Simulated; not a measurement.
Input for the program:
Input:
```yaml
crystal:
  periodic: [false, false, false]
  atoms:
    - {symbol: Br, position_ang: [0.00000000, 0.00000000, 0.00000000]}
basis:
  gaussian:
    orbitals: cc-pVDZ
hamiltonian:
  xc: hf
correlation: {active_space: {window: {electrons: 3, orbitals: 5}}}
magnetization: {spin_polarized: false, initial_magnetization: 1}
```

Q: What does this run give for the SCF-reference <S^2>, total energy, number of basis functions?

A: 
SCF-reference <S^2>: 0.750
total energy: -2572.383694 Ha
number of basis functions: 27
